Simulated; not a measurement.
Neutral radon, configuration [Rn] (the NIST ground configuration). All-electron calculation, scalar-relativistic Kohn-Sham, LDA (Slater exchange, VWN5 correlation), spin-polarised, spherical densities, point nucleus; hard spherical wall at 4 bohr. Program: a radial shooting solver on a logarithmic mesh with Libxc functionals.

Unscreened Slater integrals over Kohn-Sham orbitals (hartree). They are taken over the spin-up orbitals. Empty in this configuration: 6d.

| integral | value |
|---|---|
| F0(6p,6p) | 0.41956 |
| F2(6p,6p) | 0.23938 |
| F0(6p,6s) | 0.44811 |
| G1(6p,6s) | 0.29053 |
| F0(6p,5d) | 0.50221 |
| F2(6p,5d) | 0.16728 |
| G1(6p,5d) | 0.058489 |
| G3(6p,5d) | 0.052240 |
| F0(6p,5p) | 0.51533 |
| F2(6p,5p) | 0.13434 |
| G0(6p,5p) | 0.022985 |
| G2(6p,5p) | 0.031273 |
| F0(6p,6d) | 0.38763 |
| F2(6p,6d) | 0.21396 |
| G1(6p,6d) | 0.23698 |
| G3(6p,6d) | 0.15908 |
| F0(6s,6s) | 0.49021 |
| F0(6s,5d) | 0.57766 |
| G2(6s,5d) | 0.11021 |
| F0(6s,5p) | 0.59801 |
| G1(6s,5p) | 0.047627 |
| F0(6s,6d) | 0.40545 |
| G2(6s,6d) | 0.13306 |
| F0(5d,5d) | 0.83139 |
| F2(5d,5d) | 0.43748 |
| F4(5d,5d) | 0.29468 |
| F0(5d,5p) | 0.91335 |
| F2(5d,5p) | 0.46917 |
| G1(5d,5p) | 0.57850 |
| G3(5d,5p) | 0.36216 |
| F0(5d,6d) | 0.44492 |
| F2(5d,6d) | 0.12489 |
| F4(5d,6d) | 0.059459 |
| G0(5d,6d) | 0.029420 |
| G2(5d,6d) | 0.038382 |
| G4(5d,6d) | 0.032325 |
| F0(5p,5p) | 1.0306 |
| F2(5p,5p) | 0.55595 |
| F0(5p,6d) | 0.45689 |
| F2(5p,6d) | 0.10506 |
| G1(5p,6d) | 0.051356 |
| G3(5p,6d) | 0.037796 |
| F0(6d,6d) | 0.36710 |
| F2(6d,6d) | 0.21608 |
| F4(6d,6d) | 0.15573 |

Run time: the calculation behind this needed 0.41 s (wall time) on one thread (processor not recorded).
